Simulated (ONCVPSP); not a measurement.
**Building the ONCV potential for As (PBE, scalar-relativistic).**

* Element: As (Z = 33)
* Generator: ONCVPSP 4.0.1
* Type: optimised norm-conserving Vanderbilt (ONCV)
* Functional: PBE
* Relativity: scalar-relativistic
* Frozen core: [Ne]
* Valence charge: 23
* Reference configuration: 3s2 3p6 3d10 4s2 4p2 (charge +1)
* Partial waves: 3s+4s: rc 0.90 bohr, ncon 4, nbas 7, qcut 11.4 1/bohr, 2 projectors; 3p+4p: rc 1.25 bohr, ncon 4, nbas 8, qcut 9.5 1/bohr, 2 projectors; 3d: rc 0.60 bohr, ncon 3, nbas 6, qcut 13.4 1/bohr, 1 projector
* Local potential: polynomial inside 0.50 bohr (lpopt 5, dvloc0 0 Ha)
* Core correction: Teter function, fcfact 3.75, rcfact 1.5

All-electron outer shells of the reference configuration (PBE, scalar-relativistic, ld1.x):

```csv
shell,level (eV),outermost node (bohr),outermost maximum (bohr)
2s,-1496.57,0.06,0.17
2p,-1313.47,–,0.14
3s,-200.08,0.25,0.52
3p,-143.45,0.22,0.52
3d,-50.40,–,0.47
4s,-23.36,0.73,1.59
4p,-13.34,0.78,1.90
```

**Question.** Does the generator finish with these settings?

**Answer.** Yes, a potential is produced.

**Question.** Does the potential have ghost states?

**Answer.** No bound ghost flagged; GHOST(+) flagged for s at 532.1 eV.

**Question.** Tests: 3s2 3p6 3d10 4s2 4p3; 3s2 3p6 3d10 4s2 4p1; 3s2 3p6 3d10 4s2 4p0; 3s2 3p6 3d10 4s1 4p4. Which has the largest error in its energy relative to the reference configuration, and how large is it?

**Answer.** 3s2 3p6 3d10 4s2 4p0, with -5.2 meV (all-electron minus pseudo) on +45.62 eV.

Run time: the ONCVPSP run behind this needed 3.2 s on one thread (processor not recorded).
